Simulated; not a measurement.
A set of 12 reactions (hydrogenolysis), with CCSD(T)/CBS values in kJ/mol:

| reaction | ΔE |
| --- | --- |
| `[NH2][SnH2][Br]` + H₂ → `[NH2][SnH3]` + HBr | 98.1 |
| `CC1[SiH2]B1Cl` + H₂ → `CC1B[SiH2]1` + HCl | 62.1 |
| `CO[SiH](F)N=C=O` + H₂ → `O=C=N[SiH2]F` + CH₃OH | 105.4 |
| `O=C/C(F)=C/F` + H₂ → `F/C=C/F` + `C=O` | -13.4 |
| `O[SiH2][Se][SiH3]` + H₂ → `O[SiH2][SeH]` + SiH₄ | 47.7 |
| `C=C[Si@H](O)[Si@@H](O)Cl` + H₂ → `O[SiH2][SiH](O)Cl` + `C=C` | -11.3 |
| `N[SiH](Cl)Br` + H₂ → `Cl[SiH2]Br` + NH₃ | 46.6 |
| `O[SiH](F)[SiH2]S` + H₂ → `O[SiH](F)[SiH3]` + H₂S | 39.3 |
| `CC(F)OCO` + H₂ → `COC(C)F` + H₂O | -72.9 |
| `BCC(B)C` + H₂ → `BCCB` + CH₄ | -64.0 |
| `CB([SiH3])S` + H₂ → `CB[SiH3]` + H₂S | 85.3 |
| `FC(F)(F)COBCl` + H₂ → `COBCl` + `FC(F)F` | -42.0 |

Calculated with an electronic-structure code (gas phase, PBE0-D4/def2-TZVP geometries, no zero-point term in ΔE). CCSD(T)/CBS adds triple-zeta CCSD(T) − MP2 to the extrapolated MP2 energy (def2 sets, frozen cores). This one scheme is used for every species. Double bonds are as drawn, so ΔE can hold a change between cis and trans. Functionals use def2-TZVPP. B3LYP here is the variant with VWN-RPA as its local correlation; programs differ in this. def2 core potentials past Kr. For Br, Se, Sn outer-core shells are correlated without core-valence functions, which leaves a few kJ/mol of doubt a bond. Scalar relativity is left out up to krypton. One conformer a species, not always the lowest.

Give the mean, mean absolute and largest difference (level minus CCSD(T)/CBS, kJ/mol) for: PBE-D4, ωB97X-V, ωB97M-V, PBE, r2SCAN, PBE0, B3LYP, CCSD/def2-TZVPP, CCSD(T)/def2-TZVPP, MP2/def2-QZVPP, SCS-MP2/def2-QZVPP, HF/CBS(def2), MP2/CBS(def2), CCSD/CBS(def2). (An estimate is asked.)

The calculation gave: 
```
             level   mean  mean absolute  largest
            PBE-D4    3.5            6.2     17.6
           ωB97X-V   -1.4            4.2      9.0
           ωB97M-V   -0.2            2.8     -7.3
               PBE   -3.0            7.0    -14.9
            r2SCAN    3.3            5.1     18.1
              PBE0   -5.3            6.5    -13.7
             B3LYP  -10.7           11.0    -19.3
   CCSD/def2-TZVPP   -7.7            7.8    -16.6
CCSD(T)/def2-TZVPP   -2.9            3.6    -14.3
    MP2/def2-QZVPP    5.6            5.7      9.1
SCS-MP2/def2-QZVPP   -0.9            1.5     -5.2
      HF/CBS(def2)  -20.4           20.4    -37.6
     MP2/CBS(def2)    6.9            7.2     11.4
    CCSD/CBS(def2)   -4.8            4.8     -8.6
```

The largest T1 diagnostic in the set is 0.015, for `C=O` (customary mark 0.02).

CCSD(T)/CBS is a level of theory with its own doubt, and the functionals carry their triple-zeta basis error, so these figures describe this set and don't rank the functionals.

Wall times of runs on species here (2 to 15 atoms): PBE-D4/def2-TZVPP single point (36 runs), 0.1 to 12 s each on 2 to 4 threads, plus one NVIDIA H100 GPU for 4 of the runs; wB97X-V/def2-TZVPP single point (36 runs), 0.15 to 14 s each on 2 to 4 threads, plus one NVIDIA H100 GPU for 4 of the runs; MP2/def2-QZVPP single point (24 runs), 3.9 to 41 s each on 2 to 4 threads, plus one NVIDIA H100 GPU for 4 of the runs; PBE0-D4/def2-TZVP vibrational analysis (27 runs), 0.15 s to 5 min each on 2 to 4 threads, plus one NVIDIA H100 GPU for one of the runs. They ran on various AMD EPYC, Arm Neoverse and Intel Xeon processors (where recorded). Some hosts and some GPUs were shared, so the times are rough. The program was a development build.
